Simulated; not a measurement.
Species: Sc+. Configuration: [Ne] 3s2 3p5 3d1 4s1 4d1 (not the ground configuration). Calculated with a radial shooting solver on a logarithmic mesh with Libxc functionals: scalar-relativistic Kohn-Sham, r2SCAN, spin-unpolarised, spherical densities, finite nucleus; meta-GGA in the generalised Kohn-Sham scheme; Fermi nuclear charge, rms radius 3.5459 fm.

Normalised radial functions P(r) = r R(r), r in bohr:

r              3p       4p
0.004265   0.0019   0.0006
0.005689   0.0034   0.0010
0.007649   0.0059   0.0018
0.0102     0.0101   0.0031
0.01361    0.0172   0.0053
0.01815    0.0289   0.0090
0.0242     0.0480   0.0149
0.03228    0.0782   0.0242
0.04306    0.1239   0.0383
0.05743    0.1895   0.0586
0.07721    0.2786   0.0860
0.103      0.3796   0.1170
0.1374     0.4728   0.1451
0.1832     0.5159   0.1568
0.2443     0.4506   0.1337
0.3259     0.2276   0.0603
0.4346    -0.1492  -0.0598
0.5797    -0.5929  -0.1924
0.7794    -0.9390  -0.2690
1.04      -1.0047  -0.2130
1.387     -0.7913  -0.0127
1.849     -0.4549   0.2630
2.466     -0.1824   0.5061
3.29      -0.0481   0.5867
4.388     -0.0074   0.4711
5.852     -0.0005   0.2598
7.868     0.0000   0.0878
10.49     0.0000   0.0166
14        0.0000   0.0014
18.67     0.0000   0.0000

3p: eigenvalue -51.652 eV, 1 radial node at r = 0.392 bohr, <r> = 1.13 bohr, 90 % of the charge inside 1.73 bohr. 4p (empty): eigenvalue -8.968 eV, 2 radial nodes at r = 0.381, 1.41 bohr, <r> = 3.67 bohr, 90 % of the charge inside 5.42 bohr.

Time and hardware: the calculation behind this took 0.08 s of wall time on one thread (processor not recorded).
